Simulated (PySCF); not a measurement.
`N#[C][GeH2][GeH2][SiH3]`. Method: PBE0-D3(BJ)/def2-SVP geometry optimisation, gas phase (PySCF).

```
atom  x, y, z in Å
N1     1.3085    3.0269   -0.1991
C2     1.6075    1.9100   -0.2935
Ge3    1.9915    0.0213   -0.4227
Ge4    0.0156   -1.0940    0.4342
Si5   -1.8695   -0.2244   -0.7346
H6     3.2798   -0.2077    0.3802
H7     2.2342   -0.2490   -1.9150
H8     0.1849   -2.6086    0.2064
H9    -0.0640   -0.8222    1.9471
H10   -1.7054   -0.5373   -2.1865
H11   -1.9179    1.2540   -0.5419
H12   -3.1303   -0.8468   -0.2314
```

Q: What is the longest distance between nuclei?

A: H6···H12, 6.47 Å; the next longest distance is 5.89 Å.

Q: How far are the heavy atoms from their best plane (unweighted least squares)?

A: 0.346 Å rms; N1 0.22, C2 0.04, Ge3 0.43, Ge4 0.53, Si5 0.29 Å (magnitudes).

Q: Work out the bond lengths C2–Ge3, Ge3–Ge4, Ge3–H6, Ge3–H7, Ge4–Si5, Si5–H10, Si5–H12 in Å.

A: For C2–Ge3 the difference vector is (0.3840, -1.8887, -0.1292) Å, of length 1.9317 Å. C2–Ge3 1.932; Ge3–Ge4 2.425; Ge3–H6 1.535; Ge3–H7 1.536; Ge4–Si5 2.382; Si5–H10 1.494; Si5–H12 1.493 Å.

Q: Where is the centre of mass (commonest isotopes), and what is the radius of gyration?

A: Mass 208.877 u; centre at (0.635, -0.116, -0.136) Å; Rg = √(Σ m r²/M) = 1.852 Å. As Ia + Ib + Ic = 2 Σ m r², the three principal moments sum to 1433.0 u·Å².

Q: What is the repulsion energy of the bare nuclei, Σ ZA·ZB/RAB?

A: 701.79 Eh over 66 pairs, with full nuclear charges and distances in bohr; the largest single term is 223.42 Eh (Ge3 with Ge4).

Q: What are the angles H6–Ge3–H7, Ge3–Ge4–H8, H8–Ge4–H9, Ge3–Ge4–H9, H11–Si5–H12?

A: From the scalar product of the two bond vectors; for H6–Ge3–H7 it is -0.8236 Å² over 1.5352 × 1.5359 Å², cos θ = -0.3493. H6–Ge3–H7 110.4°; Ge3–Ge4–H8 108.1°; H8–Ge4–H9 108.9°; Ge3–Ge4–H9 108.0°; H11–Si5–H12 110.0°.

Q: Give the dihedral angles H7–Ge3–Ge4–H8, H6–Ge3–Ge4–Si5, H7–Ge3–Ge4–H9, H9–Ge4–Si5–H12, C2–Ge3–Ge4–H8.

A: H7–Ge3–Ge4–H8 59° (synclinal); H6–Ge3–Ge4–Si5 169° (antiperiplanar); H7–Ge3–Ge4–H9 176° (antiperiplanar); H9–Ge4–Si5–H12 -60° (synclinal); C2–Ge3–Ge4–H8 173° (antiperiplanar). Dihedral signs follow IUPAC: positive where, seen along the central bond, the front bond turns clockwise onto the rear one.

Q: How far apart are these pairs, which share no bond: N1···H10, C2···Ge4, Ge3···Si5, Si5···H7, H7···H10, H9···H12?

A: N1···H10 5.073 Å (5 bonds apart); C2···Ge4 3.477 Å (2 bonds apart); Ge3···Si5 3.881 Å (2 bonds apart); Si5···H7 4.270 Å (3 bonds apart); H7···H10 3.959 Å (4 bonds apart); H9···H12 3.761 Å (3 bonds apart).

Q: Write the matrix of distances between heavy atoms (Å, lower triangle).

A: 
```
N1    0.000
C2    1.160  0.000
Ge3   3.090  1.932  0.000
Ge4   4.365  3.477  2.425  0.000
Si5   4.578  4.104  3.881  2.382  0.000
```

PBE0-D3(BJ)/def2-SVP frequencies: not computed here. The numbers are those of one conformer.

Time and hardware: the PBE0-D3(BJ)/def2-SVP geometry optimisation behind this (12 atoms in its input) took 1.8 min on one thread of AMD EPYC 7R43, with a peak memory of 0.64 GiB. The host was shared, so the time is rough.
